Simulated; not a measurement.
Values are calculated unless marked as measured or tabulated.
Isoelectronic series with 77 electrons, all held in the configuration [Xe] 4f14 5d7 6s2, which need not be the ground one along the series. Level of theory: scalar-relativistic Kohn-Sham, LDA (Slater exchange, Perdew-Wang correlation), spin-polarised, spherical densities, point nucleus; open shells are filled with parallel spins first (spin-orbit coupling, left out, can overturn this in heavy ions) (a radial shooting solver on a logarithmic mesh with Libxc functionals). Total energies (hartree) and mean radii <r> (bohr):

| ion | E (hartree) | 6s down | 5d down |
|---|---|---|---|
| Ir | -17817.5407 | 2.947 | 1.748 |
| At8+ | -22837.3056 | 1.613 | 1.043 |
| Np16+ | -28672.5982 | 1.194 | 0.7999 |
| Md24+ | -35419.7687 | 0.9562 | 0.6577 |
| Mt32+ | -43229.9389 | 0.7949 | 0.5612 |
| Ts40+ | -52363.1252 | 0.6741 | 0.4903 |

Timing: 6 timed runs behind this needed 0.42 to 0.43 s of wall time each (median 0.42 s), on one thread (processor not recorded).
